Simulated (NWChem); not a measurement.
```tsv
	SMILES	formula	geometry optimised at
A	[OH][Cd][F]	CdHOF	PBE0/def2-SVP
B	[F][Sc]([Cl])[F]	ScClF2	PBE0/def2-SVP
C	[NH2][Mg][OH]	MgNH3O	PBE0/def2-SVP
D	F[Se]Br	SeBrF	PBE0/def2-SVP
```

Rank by dipole moment, lowest first, as NWChem gives it at B97-D/def2-SVP; def2 core potentials past Kr. Flexible species stand in one conformer each, which need not be the lowest.

C (0.40 D), B (0.78 D), D (1.46 D), A (1.97 D)
